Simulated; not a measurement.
A geometry optimisation was started from the structure below. C2H6Cl2Si (intended: SMILES [SiH3][C@@H](Cl)CCl), torsions set: Cl3-C2-C4-Cl5 = -120 deg, H6-Si1-C2-Cl3 = -60 deg.

```xyz
11

Si     1.2981    -0.4959    -0.5471
C     -0.4562     0.1600    -0.4867
Cl    -1.5214    -0.9942    -1.3328
C     -0.9071     0.3524     0.9618
Cl    -1.3228     2.0587     1.2754
H      1.3537    -1.8079     0.1145
H      1.7223    -0.6349    -1.9482
H      2.1949     0.4398     0.1473
H     -0.4812     1.1338    -1.0200
H     -0.0872     0.0700     1.6565
H     -1.7931    -0.2818     1.1793
```
Charge 0, spin multiplicity 1.

Level of theory: B3LYP (VWN5)/def2-TZVP, restricted.

After 17 energy evaluations the energy has fallen by 5.37 kcal/mol and the intended bonds are there. The end point (C1): minimum. The set torsions now read -67, -63°.

Final geometry:
Bonds (Å): Si1–C2 1.908, Si1–H6 1.479, Si1–H7 1.477, Si1–H8 1.485, C2–Cl3 1.818, C2–C4 1.511, C2–H9 1.090, C4–Cl5 1.808, C4–H10 1.090, C4–H11 1.088; angles (°): C2–Si1–H6 109.3, C2–Si1–H7 108.8, C2–Si1–H8 108.6, H6–Si1–H7 110.8, H6–Si1–H8 109.5, H7–Si1–H8 109.8, Si1–C2–Cl3 106.9, Si1–C2–C4 113.3, Si1–C2–H9 109.5, Cl3–C2–C4 111.4, Cl3–C2–H9 105.4, C4–C2–H9 109.9, C2–C4–Cl5 113.5, C2–C4–H10 109.7, C2–C4–H11 111.7, Cl5–C4–H10 105.8, Cl5–C4–H11 106.5, H10–C4–H11 109.4.

Another start of this set ends 0.35 kcal/mol lower at this level (same bonds; that end against this one: another conformation, Cl–C–C–Cl torsions 175° against 67°; C1). On the way the run lingered on a plateau 3.23 kcal/mol above its end. Bonds are judged by distance (1.2 times the sum of covalent radii, 1.32 for bridging hydrogen, 1.5 where pieces are held stiffly; atoms across a flat four-ring of two O, N, S or halogen bridges, and doubly bridged s-block atoms, are not joined).
